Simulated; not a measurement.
The seaborgium ion Sg4+, 102 electrons, occupied as [Rn] 5f14 6d1 7d1 (not the ground configuration).

Calculated with a radial shooting solver on a logarithmic mesh with Libxc functionals: Dirac Kohn-Sham, BLYP, spin-unpolarised, spherical densities, point nucleus; open shells fill j = l - 1/2 first.

Energy parts (eV):
part                       energy
total                 -1110931.14
kinetic                1519863.85
electron-nucleus      -3011916.55
Hartree                 398279.31
exchange-correlation    -17157.76

Orbitals (lengths in bohr, moments of r in powers of bohr; r(90%) holds 90 % of the orbital's charge):
| orbital | occ. | eigenvalue (eV) | <1/r> | <r^2> | r(90%) |
|---|---|---|---|---|---|
| 1s1/2 | 2 | -165999.8 | 165.8 | 0.0001687 | 0.0204 |
| 2s1/2 | 2 | -32885.42 | 43.45 | 0.002426 | 0.0715 |
| 2p1/2 | 2 | -31812.30 | 43.15 | 0.001610 | 0.0610 |
| 2p3/2 | 4 | -23814.07 | 26.91 | 0.002764 | 0.0775 |
| 3s1/2 | 2 | -8695.274 | 15.37 | 0.01591 | 0.174 |
| 3p1/2 | 2 | -8215.958 | 15.21 | 0.01408 | 0.167 |
| 3p3/2 | 4 | -6305.658 | 10.88 | 0.02008 | 0.197 |
| 3d3/2 | 4 | -5607.549 | 10.78 | 0.01479 | 0.175 |
| 3d5/2 | 6 | -5260.748 | 10.07 | 0.01633 | 0.183 |
| 4s1/2 | 2 | -2431.377 | 6.554 | 0.07200 | 0.361 |
| 4p1/2 | 2 | -2208.572 | 6.417 | 0.07066 | 0.361 |
| 4p3/2 | 4 | -1676.608 | 4.942 | 0.09547 | 0.418 |
| 4d3/2 | 4 | -1342.995 | 4.773 | 0.09166 | 0.417 |
| 4d5/2 | 6 | -1252.724 | 4.521 | 0.09892 | 0.432 |
| 4f5/2 | 6 | -813.4363 | 4.297 | 0.08679 | 0.418 |
| 4f7/2 | 8 | -787.5344 | 4.203 | 0.09005 | 0.426 |
| 5s1/2 | 2 | -624.6192 | 3.000 | 0.2858 | 0.712 |
| 5p1/2 | 2 | -529.9820 | 2.877 | 0.3014 | 0.735 |
| 5p3/2 | 4 | -384.8062 | 2.305 | 0.4068 | 0.854 |
| 5d3/2 | 4 | -250.8621 | 2.091 | 0.4750 | 0.936 |
| 5d5/2 | 6 | -229.8658 | 1.987 | 0.5155 | 0.976 |
| 5f5/2 | 6 | -77.4245 | 1.548 | 0.8456 | 1.30 |
| 5f7/2 | 8 | -73.6921 | 1.505 | 0.8918 | 1.34 |
| 6s1/2 | 2 | -136.6500 | 1.280 | 1.289 | 1.52 |
| 6p1/2 | 2 | -106.0004 | 1.160 | 1.529 | 1.67 |
| 6p3/2 | 4 | -79.8081 | 0.9265 | 2.191 | 2.00 |
| 6d3/2 | 1 | -45.8531 | 0.7055 | 3.650 | 2.63 |
| 6d5/2 | 0 | -43.5920 | 0.6707 | 3.990 | 2.74 |
| 7d3/2 | 1 | -20.6176 | 0.3242 | 17.58 | 5.59 |
| 7d5/2 | 0 | -20.0494 | 0.3157 | 18.57 | 5.74 |

The highest occupied level is 7d3/2 at -20.618 eV. The configuration is held as typed, so some empty levels lie below it. The density falls to 0.001 e/bohr^3 at r = 4.67 bohr.

The run behind this took 0.2 s on one thread (processor not recorded).
